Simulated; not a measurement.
Results of a calculation; reference values are marked as such.
The selenium ion Se+, configuration [Ar] 3d10 4s2 4p3.

Code: a radial shooting solver on a logarithmic mesh with Libxc functionals. Model: Dirac Kohn-Sham, PBE, spin-unpolarised, spherical densities, finite nucleus; open shells are shared between the two j in proportion to 2j + 1; Fermi nuclear charge, rms radius 4.14 fm.

Energy parts (eV):
part                       energy
total                  -66115.361
kinetic                 67699.928
electron-nucleus      -159300.423
Hartree                 27869.046
exchange-correlation    -2383.913

Orbitals (lengths in bohr, moments of r in powers of bohr; <r^-3> diverges for s and p1/2):
orbital  occ.  eigenvalue (eV)      <r>  <r^-3>   <1/r>     <r^2>
1s1/2       2        -12511.42  0.04408       -   34.56  0.002616
2s1/2       2        -1616.993   0.1957       -   7.685   0.04521
2p1/2       2        -1451.680   0.1685       -   7.650   0.03486
2p3/2       4        -1409.918   0.1723    1177   7.414   0.03632
3s1/2       2        -223.9296   0.5739       -   2.499    0.3793
3p1/2       2        -167.3950   0.5823       -   2.378    0.3981
3p3/2       4        -161.5213   0.5929   167.1   2.322    0.4125
3d3/2       4         -64.1240   0.6273   20.41   2.041    0.4922
3d5/2       6         -63.2286   0.6317   19.77   2.027    0.4990
4s1/2       2         -26.8527    1.745       -  0.7585     3.478
4p1/2       1         -15.7039    2.095       -  0.6248     5.089
4p3/2       2         -15.2613    2.133   12.65  0.6125     5.271

The highest occupied level is 4p3/2 at -15.261 eV. The electron density at the nucleus is 3.976e+04 e/bohr^3. Summed over all electrons, <r^2> = 31.07 bohr^2, which gives a Langevin (diamagnetic) susceptibility term of -24.6 x 10^-6 cm^3/mol.

Cost: the run behind this took 0.14 s of wall time on one thread (processor not recorded).
